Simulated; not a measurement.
Nudged elastic band run: BBrH4O

Input:

```yaml
crystal:
  periodic: [false, false, false]
  atoms:
    - { symbol: B, position_ang: [-0.126529, -0.49354, -0.028896] }
    - { symbol: O, position_ang: [-0.477504, 0.193707, 1.082601] }
    - { symbol: H, position_ang: [-1.125081, -0.252738, 1.639963] }
    - { symbol: H, position_ang: [0.6823, 0.028301, -0.755238] }
    - { symbol: H, position_ang: [-0.618989, -1.578095, -0.250607] }
    - { symbol: Br, position_ang: [0.720785, 3.228795, 1.882227] }
    - { symbol: H, position_ang: [0.193316, 1.92927, 1.56975] }
basis:
  gaussian: { orbitals: def2-SVP }
hamiltonian:
  xc: pbe0
  dispersion: d4
neb:
  order_check: false
  images: 9
  f_tol: 0.05
  max_iterations: 60
  spring: { min: 2.0, max: 10.0 }
  final_atoms:
    - { symbol: B, position_ang: [-0.00083922, 0.3588323, 0.05843351] }
    - { symbol: O, position_ang: [-0.15411733, -0.11347446, 1.61409998] }
    - { symbol: H, position_ang: [-1.03025705, 0.17909526, 1.91448515] }
    - { symbol: H, position_ang: [1.13473094, 0.06377582, -0.23029257] }
    - { symbol: H, position_ang: [-0.90940731, -0.19837723, -0.51113977] }
    - { symbol: Br, position_ang: [-0.26997481, 2.35222765, 0.16353832] }
    - { symbol: H, position_ang: [0.47816278, 0.41362065, 2.13067539] }
  initial_path:
    images:
      - { positions_ang: [[-0.126529, -0.49354, -0.028896], [-0.477504, 0.193707, 1.082601], [-1.125081, -0.252738, 1.639963], [0.6823, 0.028301, -0.755238], [-0.618989, -1.578095, -0.250607], [0.720785, 3.228795, 1.882227], [0.193316, 1.92927, 1.56975]] }
      - { positions_ang: [[-0.0873892, -0.40720414, -0.01215629], [-0.40355344, 0.17299755, 1.22593606], [-1.10989037, -0.23428509, 1.72511943], [0.77668322, -0.0001455, -0.69037283], [-0.67444186, -1.28499129, -0.32828258], [0.6006571, 3.02535928, 1.62704559], [0.14623256, 1.7839692, 1.59251063]] }
      - { positions_ang: [[-0.04824941, -0.32086828, 0.00458342], [-0.32960289, 0.1522881, 1.36927112], [-1.09469975, -0.21583218, 1.81027585], [0.87106645, -0.028592, -0.62550765], [-0.72989472, -0.99188759, -0.40595817], [0.4805292, 2.82192355, 1.37186418], [0.09914912, 1.6386684, 1.61527125]] }
      - { positions_ang: [[-0.00910961, -0.23453242, 0.02132313], [-0.25565233, 0.13157865, 1.51260618], [-1.07950912, -0.19737927, 1.89543228], [0.96544967, -0.0570385, -0.56064248], [-0.78534759, -0.69878388, -0.48363375], [0.3604013, 2.61848783, 1.11668277], [0.05206568, 1.4933676, 1.63803188]] }
      - { positions_ang: [[0.03003018, -0.14819657, 0.03806284], [-0.18170178, 0.1108692, 1.65594124], [-1.06431849, -0.17892636, 1.9805887], [1.0598329, -0.085485, -0.49577731], [-0.84080045, -0.40568018, -0.56130933], [0.24027341, 2.41505211, 0.86150136], [0.00498224, 1.3480668, 1.6607925]] }
      - { positions_ang: [[0.06916998, -0.06186071, 0.05480255], [-0.10775122, 0.09015975, 1.7992763], [-1.04912787, -0.16047345, 2.06574513], [1.15421612, -0.1139315, -0.43091213], [-0.89625331, -0.11257647, -0.63898492], [0.12014551, 2.21161638, 0.60631995], [-0.04210121, 1.202766, 1.68355313]] }
      - { positions_ang: [[0.05516814, 0.02227789, 0.05552874], [-0.11702444, 0.0494329, 1.76224103], [-1.0453537, -0.09255971, 2.03549313], [1.15031908, -0.07839004, -0.39078822], [-0.89888411, -0.12973662, -0.61341589], [0.04212144, 2.23973864, 0.51776362], [0.06195159, 1.04493693, 1.77297758]] }
      - { positions_ang: [[0.0411663, 0.1064165, 0.05625493], [-0.12629767, 0.00870606, 1.72520577], [-1.04157954, -0.02464596, 2.00524114], [1.14642205, -0.04284857, -0.35066431], [-0.90151491, -0.14689678, -0.58784686], [-0.03590262, 2.26786089, 0.42920729], [0.16600439, 0.88710786, 1.86240203]] }
      - { positions_ang: [[0.02716446, 0.1905551, 0.05698112], [-0.13557089, -0.03202078, 1.68817051], [-1.03780538, 0.04326778, 1.97498914], [1.14252501, -0.00730711, -0.3105404], [-0.90414571, -0.16405693, -0.56227783], [-0.11392668, 2.29598315, 0.34065097], [0.27005718, 0.72927879, 1.95182648]] }
      - { positions_ang: [[0.01316262, 0.2746937, 0.05770731], [-0.14484411, -0.07274762, 1.65113524], [-1.03403121, 0.11118152, 1.94473715], [1.13862797, 0.02823436, -0.27041648], [-0.90677651, -0.18121708, -0.5367088], [-0.19195075, 2.3241054, 0.25209464], [0.37410998, 0.57144972, 2.04125093]] }
      - { positions_ang: [[-0.00083922, 0.3588323, 0.05843351], [-0.15411733, -0.11347446, 1.61409998], [-1.03025705, 0.17909526, 1.91448515], [1.13473094, 0.06377582, -0.23029257], [-0.90940731, -0.19837723, -0.51113977], [-0.26997481, 2.35222765, 0.16353832], [0.47816278, 0.41362065, 2.13067539]] }
```

Run as:

```bash
$ dft run input.yaml --threads 2 --pin off --max-ram 3072MiB --backend cpu --events-out ev --progress --plain --runs-dir out
```

Output, in part (warnings, iteration lines, the closing report on the highest movable image, with atoms numbered from 0):

```
NEB end point (image 0): max|allowed force component| = 1.769e-2 eV/Å (the criterion of neb.relax_end_points is 1.000e-2)
NEB end point (image 10): max|allowed force component| = 1.805e-2 eV/Å (the criterion of neb.relax_end_points is 1.000e-2)
NEB iter   1: max|band force component| = 7.404e0 eV/Å  barrier→ = 2.5803 eV  barrier← = 2.5677 eV  Δτ_max = 0.2000 Å  (254 SCF iters)
NEB iter   2: max|band force component| = 3.020e0 eV/Å  barrier→ = 1.0851 eV  barrier← = 1.0725 eV  Δτ_max = 0.1995 Å  (258 SCF iters)
NEB iter   3: max|band force component| = 1.517e0 eV/Å  barrier→ = 0.8525 eV  barrier← = 0.8399 eV  Δτ_max = 0.1269 Å  (255 SCF iters)
NEB iter   4: max|band force component| = 1.075e0 eV/Å  barrier→ = 0.8400 eV  barrier← = 0.8274 eV  Δτ_max = 0.0635 Å  (253 SCF iters)
NEB iter   5: max|band force component| = 6.726e-1 eV/Å  barrier→ = 0.8164 eV  barrier← = 0.8038 eV  Δτ_max = 0.0836 Å  (257 SCF iters)
NEB iter   6: max|band force component| = 4.150e-1 eV/Å  barrier→ = 0.7908 eV  barrier← = 0.7782 eV  CI = image 6  Δτ_max = 0.0637 Å  (257 SCF iters)
NEB iter   7: max|band force component| = 4.787e-1 eV/Å  barrier→ = 0.7625 eV  barrier← = 0.7499 eV  CI = image 6  Δτ_max = 0.0319 Å  (255 SCF iters)
NEB iter   8: max|band force component| = 1.463e-1 eV/Å  barrier→ = 0.7538 eV  barrier← = 0.7412 eV  CI = image 6  Δτ_max = 0.0579 Å  (261 SCF iters)
NEB iter   9: max|band force component| = 7.485e-2 eV/Å  barrier→ = 0.7504 eV  barrier← = 0.7378 eV  CI = image 6  Δτ_max = 0.0122 Å  (261 SCF iters)
NEB iter  10: max|band force component| = 4.821e-2 eV/Å  barrier→ = 0.7499 eV  barrier← = 0.7373 eV  CI = image 6  Δτ_max = 0.0000 Å  (457 SCF iters)
Total energy: -72813.14009869 eV, -2675.8335441078 hartree
Atom 0 at     0.022612     0.034539     0.172771 Å, force     0.010698    -0.048673     0.030796 eV/Å
Atom 1 at    -0.092658    -0.093910     1.631877 Å, force    -0.009340     0.034949    -0.018046 eV/Å
Atom 2 at    -1.007938    -0.245390     1.902085 Å, force     0.002017    -0.004370    -0.008289 eV/Å
Atom 3 at     1.133482    -0.134468    -0.246306 Å, force    -0.003072     0.013565    -0.015960 eV/Å
Atom 4 at    -0.977165    -0.153732    -0.472569 Å, force     0.001625     0.018934     0.003223 eV/Å
Atom 5 at     0.111197     2.443435     0.544012 Å, force    -0.002939    -0.021696     0.009307 eV/Å
Atom 6 at     0.058769     1.205227     1.607931 Å, force     0.001012     0.007291    -0.001029 eV/Å
Dipole moment:    -0.345181    -0.325695     0.335862 e Å
```

The forces met the threshold. Another band between the same ends (9 images) ends at a top of the same energy, where a vibrational analysis finds 1 clearly imaginary mode. The orbitals stay closed-shell, which can raise the energy where a bond breaks towards radicals; this wasn't checked here.

Final band (atoms are numbered from 1 in the order of the input):

| image | path coordinate (Å) | energy (eV) | Br6–H7 (Å) | B1–Br6 (Å) | O2–H7 (Å) |
| --- | --- | --- | --- | --- | --- |
| 0 | 0.00 | 0.00 | 1.44 | 4.27 | 1.92 |
| 1 | 0.98 | 0.03 | 1.43 | 3.99 | 1.97 |
| 2 | 1.77 | 0.08 | 1.43 | 3.63 | 2.10 |
| 3 | 2.38 | 0.15 | 1.43 | 3.17 | 2.06 |
| 4 | 2.77 | 0.33 | 1.45 | 2.82 | 1.78 |
| 5 | 3.02 | 0.59 | 1.51 | 2.59 | 1.53 |
| 6 | 3.23 | 0.75 | 1.63 | 2.44 | 1.31 |
| 7 | 3.42 | 0.60 | 1.79 | 2.32 | 1.13 |
| 8 | 3.65 | 0.28 | 1.98 | 2.16 | 1.02 |
| 9 | 4.04 | 0.05 | 2.41 | 2.03 | 0.98 |
| 10 | 4.83 | 0.01 | 2.86 | 2.01 | 0.97 |

The run took 2.3 min on 2 threads of Arm Neoverse V1, on a shared host, peak memory 0.16 GiB.
